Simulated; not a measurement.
The numbers below are computed, except where a source is named.
Cn77+, 35 electrons, occupied as [Ar] 3d10 4s2 4p5 (not the ground configuration).

Code: a radial shooting solver on a logarithmic mesh with Libxc functionals. Model: scalar-relativistic Kohn-Sham, BLYP, spin-unpolarised, spherical densities, finite nucleus; Fermi nuclear charge, rms radius 6.07 fm (estimated from 0.836 A^(1/3) + 0.57 fm).

Energy parts (eV):
part                       energy
total                 -1119751.04
kinetic                1529148.95
electron-nucleus      -2795557.81
Hartree                 159200.62
exchange-correlation    -12542.80

Orbitals (lengths in bohr, moments of r in powers of bohr; <r^-3> diverges for s and p1/2; r(max) is where P^2 peaks; r(90%) holds 90 % of the orbital's charge):
orbital  occ.  eigenvalue (eV)  r(90%)    r(max)       <r>  <r^-3>
1s          2        -197571.8  0.0187  0.005270  0.009809       -
2s          2        -44483.80  0.0652   0.03428   0.04114       -
2p          6        -34759.58  0.0683   0.03181   0.04147  116500
3s          2        -15622.49   0.157   0.09866    0.1062       -
3p          6        -12986.47   0.172    0.1068    0.1149   31930
3d         10        -11450.39   0.162   0.08810    0.1055    2822
4s          2        -7544.274   0.301    0.2099    0.2122       -
4p          5        -6575.009   0.329    0.2299    0.2307   11660

The highest occupied level is 4p at -6575.0 eV. The density falls to 0.001 e/bohr^3 at r = 0.62 bohr. The electron density at the nucleus is 4.054e+07 e/bohr^3 (large components only). Summed over all electrons, <r^2> = 0.6679 bohr^2, which gives a Langevin (diamagnetic) susceptibility term of -0.529 x 10^-6 cm^3/mol.

Cost: the calculation behind this took 0.1 s of wall time on one thread (processor not recorded).
